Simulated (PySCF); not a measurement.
Ligand exchange on a metal centre used in film growth or etching (Ti CH3-SH). Isolated molecules, 0 K electronic values unless said otherwise. One relaxed conformer stands for each flexible species; it need not be the lowest.

The HOMO–LUMO gap from two functionals at the same geometries (BP86-D3(BJ)/def2-SVP), both in PySCF: PBE-D3(BJ)/def2-TZVP and TPSSh-D3(BJ)/def2-TZVP. 

```csv
species,TPSSh-D3(BJ)/def2-TZVP (eV)
0 of 4 CH3 replaced by SH ([Ti(CH3)4]),4.77
1 of 4 CH3 replaced by SH ([Ti(CH3)3(SH)]),4.34
2 of 4 CH3 replaced by SH,4.18
4 of 4 CH3 replaced by SH,3.73
```

### Question
What does PBE-D3(BJ)/def2-TZVP give for each?

### Answer

- 0 of 4 CH3 replaced by SH ([Ti(CH3)4]): 3.48
- 1 of 4 CH3 replaced by SH ([Ti(CH3)3(SH)]): 3.17
- 2 of 4 CH3 replaced by SH: 3.11
- 4 of 4 CH3 replaced by SH: 2.78
Over these rows, drawn at random from the members with no instability flagged (it was tested for open shells, ions and some series alone), PBE minus TPSSh-D3(BJ): mean -1.12 eV, from -1.30 eV to -0.95 eV.
